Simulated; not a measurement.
System: H$_{3}$O, net charge 0, doublet state. 
Coordinates optimised at B3LYP-D3(BJ)/def2-TZVP:
```
O
H 1 0.9628
H 1 0.9639 2 105.17
H 3 2.2062 1 168.20 2 0.00
```
Charge 0, spin multiplicity 2.

Wanted: atomisation energy (electronic, to ground-state atoms), in eV. Cores are frozen in the correlated levels unless marked. Open shells are spin-unrestricted. Spin-orbit coupling is left out. Non-relativistic. The coupled-cluster limit lacks core correlation, which all-electron functionals hold. Basis-set limits of correlation are two-point, X^-3; Hartree-Fock from the larger set.

| level | program | atomisation energy (eV) |
|---|---|---|
| BLYP-D3(BJ)/def2-TZVPD | unnamed code + dftd3 | 10.07 |
| r2SCAN-D4/def2-TZVPD | unnamed code + dftd4 | [?] |
| LC-wPBE-D3(BJ)/def2-TZVPD | unnamed code + dftd3 | 9.85 |
| LC-wPBE-D4/def2-TZVPD | unnamed code + dftd4 | 9.85 |
| SCS-MP2/aug-cc-pVTZ | unnamed code | 10.04 |
| CCSD(T)/CBS(aug-cc-pVTZ,aug-cc-pVQZ) | unnamed code | [?] |

Complete the blanks.


- r2SCAN-D4/def2-TZVPD, atomisation energy (eV): 9.92
- CCSD(T)/CBS(aug-cc-pVTZ,aug-cc-pVQZ), atomisation energy (eV): 10.11
